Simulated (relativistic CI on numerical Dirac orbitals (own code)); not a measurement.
Fm4+: M4,5 absorption edge

Computed with this model: Dirac-Coulomb-Breit CI, orbitals from a KLI potential per configuration, model QED, multiplet model of core-to-valence dipole absorption, unscaled Slater integrals; configurations [Rn] 5f10 → [Ar] 3d9 4s2 4p6 4d10 4f14 5s2 5p6 5d10 5f11 6s2 6p6; 80 K; Lorentzian 3 eV and Gaussian 0.5 eV FWHM. Energies are those of the free ion, without screening or charge transfer. The branching ratio is the share of the lower-energy edge in the whole absorption, uncertain by about 0.02 where the edges overlap. S is read from ⟨S²⟩ = S(S + 1).

Computed curve for free ion, scaled to 100 at the maximum (points under 2 are left out and the grid is thinned):

(Energy (eV), Intensity): (4482.5, 2.1), (4483.5, 2.5), (4484.0, 2.7), (4485.0, 3.3), (4485.5, 3.7), (4486.5, 4.6), (4487.5, 6.0), (4488.0, 6.9), (4489.0, 9.5), (4489.5, 11.4), (4490.5, 17.3), (4491.0, 22.1), (4492.0, 37.9), (4493.0, 62.4), (4493.5, 76.0), (4494.5, 94.1), (4495.0, 98.1), (4496.0, 96.1), (4497.0, 69.7), (4497.5, 54.2), (4498.5, 31.0), (4499.0, 23.8), (4500.0, 15.0), (4501.0, 10.1), (4501.5, 8.5), (4502.5, 6.3), (4503.0, 5.5), (4504.0, 4.3), (4505.0, 3.4), (4505.5, 3.1), (4506.5, 2.6), (4507.0, 2.4), (4508.0, 2.0), (4752.0, 2.4), (4753.0, 4.5), (4754.0, 7.0), (4754.5, 6.9), (4755.5, 4.6), (4756.0, 3.5), (4757.0, 2.0)

The ground state has S = 1.81, and the centroid lies at 4508.20 eV.
